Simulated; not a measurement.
# One arrangement of a pair

The pair of CH$_{3}$F (SMILES CF, atoms 1–5) and Al$_{2}$H$_{4}$O$_{5}$ (SMILES O[Al](O)O[Al](O)O, atoms 6–16), both closed shells, in one local arrangement (a lower one may exist), relaxed at PBE0-D4/def2-TZVP:

C1  (0.146, 1.066, -2.014)
F2  (0.465, 1.752, -0.807)
H3  (0.138, 1.822, -2.795)
H4  (-0.831, 0.611, -1.871)
H5  (0.926, 0.326, -2.173)
O6  (-1.712, 0.645, 0.507)
Al7  (-0.070, 0.948, 0.935)
O8  (0.253, 2.254, 1.968)
O9  (0.873, -0.464, 0.845)
Al10  (0.379, -2.047, 0.529)
O11  (1.432, -3.368, 0.603)
O12  (-1.219, -2.320, 0.035)
H13  (-2.414, 1.221, 0.807)
H14  (1.070, 2.347, 2.452)
H15  (2.340, -3.259, 0.877)
H16  (-1.777, -1.536, 0.102)
(Å)

Basis: def2-TZVPPD, with def2-QZVPPD for the basis limit; cores frozen in the correlated methods. B3LYP uses VWN-RPA correlation. Extrapolation: Hartree–Fock as exp(−7.88 √X), correlation as X^−2.97. Interaction energies count from these two fragments, frozen as in the pair, with the counterpoise correction; negative means bound.

(1) What is the interaction energy by CCSD(T) at an estimated basis limit (MP2 extrapolated from triple and quadruple zeta, plus CCSD(T) − MP2 in triple zeta)? (An estimate is asked for; the value comes from the calculation.)

(2) Which atoms make the shortest contact between the fragments?

No T1 diagnostic of these runs exceeds 0.014.

Results:

(1) Computed: -80.2 kJ/mol. Hartree–Fock alone gives -70.6 kJ/mol at the basis limit. It counts from the two fragments frozen as in the pair.

The same quantity by other methods in triple zeta, and each one's difference from that estimate:
| method | E_int (kJ/mol) | difference |
| --- | --- | --- |
| PBE-D4 | -67.8 | 12.5 |
| revPBE-D4 | -62.9 | 17.3 |
| BLYP-D4 | -65.9 | 14.4 |
| r2SCAN-D4 | -81.5 | -1.3 |
| B97M-V | -79.3 | 0.9 |
| PBE0-D4 | -76.9 | 3.3 |
| B3LYP-D4 | -75.4 | 4.8 |
| HSE06-D4 | -76.1 | 4.1 |
| wB97X-V | -78.7 | 1.5 |
| wB97M-V | -80.2 | 0.0 |
| B2PLYP | -65.9 | 14.3 |
| HF | -68.7 | 11.5 |
| MP2 | -70.6 | 9.6 |
| CCSD | -72.7 | 7.5 |
| CCSD(T) | -73.3 | 6.9 |
Differences are method less estimate.

(2) F2 and Al7, 1.99 Å apart.

For scale, one of the runs: CCSD(T)/def2-TZVPPD, 492 basis functions (an equivalent command: `dft run in.yaml --threads 4 --backend cuda`). Time: 50 s of wall clock on 4 CPU threads and a share of one NVIDIA H100; the host was shared. Peak host memory: 1.1 GiB.
